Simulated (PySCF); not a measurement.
Ge(H)2(Me)(vinyl) (C3H8Ge), SMILES [CH](=C)[GeH2][CH3]. Atoms are numbered in the order given.

```xyz
12

Ge     0.4238    -0.5012     0.0000
C     -1.4167    -1.1494     0.0000
C      0.4488     1.4420     0.0000
C     -0.6545     2.1954     0.0000
H      1.1749    -1.0225    -1.2452
H      1.1749    -1.0225     1.2452
H     -1.9504    -0.7944     0.8936
H     -1.4332    -2.2486     0.0000
H     -1.9504    -0.7944    -0.8936
H      1.4247     1.9443     0.0000
H     -1.6592     1.7575     0.0000
H     -0.6099     3.2906     0.0000
```

The structure is a stationary point at PBE0-D3(BJ)/def2-SVP. The structure was generated by enumeration, and PubChem lists no compound with its InChIKey, so it may never have been made. The values are those of a single conformer.

Computed with PBE/def2-TZVP in PySCF.

ESP charges are fitted to the potential on shells at 1.4 to 2.0 van der Waals radii. Atomic charges (e):

| atom | Mulliken | ESP fit | IAO | meta-Löwdin |
|---|---|---|---|---|
| Ge1 | 0.20 | 0.50 | 0.60 | 0.46 |
| C2 | -0.50 | -0.64 | -0.68 | -0.55 |
| C3 | -0.21 | -0.27 | -0.37 | -0.30 |
| C4 | -0.23 | -0.32 | -0.29 | … |
| H5 | -0.02 | -0.12 | -0.09 | … |
| H6 | -0.02 | -0.12 | -0.09 | … |
| H7 | 0.14 | 0.17 | 0.16 | … |
| H8 | 0.14 | 0.17 | 0.16 | … |
| H9 | 0.14 | 0.17 | 0.16 | … |
| H10 | 0.11 | 0.15 | 0.15 | … |
| H11 | 0.12 | 0.16 | 0.14 | 0.11 |
| H12 | 0.12 | 0.16 | 0.15 | 0.12 |

Question: Complete the blanks. (An estimate is asked for; the answer gives what the named calculation found.)

Answer: 
- C4, meta-Löwdin: -0.24
- H5, meta-Löwdin: -0.06
- H6, meta-Löwdin: -0.06
- H7, meta-Löwdin: 0.13
- H8, meta-Löwdin: 0.13
- H9, meta-Löwdin: 0.13
- H10, meta-Löwdin: 0.12
